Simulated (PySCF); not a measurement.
A side-by-side comparison of computed properties.

First species: C₈H₈O.
SMILES: `c1c(cccc(c1)C)=O`

Second species: C6H8S.
SMILES: `CC#CC1(S)CC1`

Levels: PBE0/pcSseg-1 for dipole moment, HOMO energy, LUMO energy and HOMO–LUMO gap; GFN2-xTB for rotational constant A and rotational constant C. Geometries: GFN2-xTB. Each structure is a single optimised conformer of the isolated species, non-relativistic unless stated; the electronic structure was computed with PySCF and density fitting.

The conformers computed, where there is a choice (atom-mapped SMILES and torsion angles):
- `[CH3:1][C:2]#[C:3][C:4]1([SH:5])[CH2:6][CH2:7]1`: H–S5–C4–C3 -63°

```json
{"property": "dipole moment", "column X": "5.05 D", "column Y": "1.79 D"}
{"property": "HOMO energy", "column X": "-6.79 eV", "column Y": "-6.68 eV"}
{"property": "LUMO energy", "column X": "-2.23 eV", "column Y": "0.31 eV"}
{"property": "HOMO–LUMO gap", "column X": "4.56 eV", "column Y": "6.99 eV"}
{"property": "rotational constant A", "column X": "3.441 GHz", "column Y": "3.510 GHz"}
{"property": "rotational constant C", "column X": "0.926 GHz", "column Y": "1.037 GHz"}
```

Problem. Which column belongs to which species?

Solution. Column X is the first species and column Y the second. The first has 17 atoms and 64 electrons, the second 15 and 60.

Problem. How does each property change from the first species to the second?

Solution. dipole moment -3.26 D; HOMO energy +0.11 eV; LUMO energy +2.54 eV; HOMO–LUMO gap +2.43 eV; rotational constant A +0.069 GHz; rotational constant C +0.111 GHz.

On the first: In atomic units the dipole is 1.99 e·bohr (1 au = 2.5417 D).

On the second: The dipole matches unit charges of opposite sign 0.37 Å apart (1 e·Å = 4.8032 D). GFN2-xTB frequencies show an imaginary mode (24i cm⁻¹), so this geometry is no minimum at that level.

Time and hardware: of two timed runs behind this (PBE0/pcSseg-1 NMR shielding; inputs of 15 to 17 atoms), the shorter took 15 s of wall time and the longer 20 s, on one thread of Arm Neoverse V2 or Intel Xeon 6975P-C. The hosts were shared with other jobs, which can slow a run.
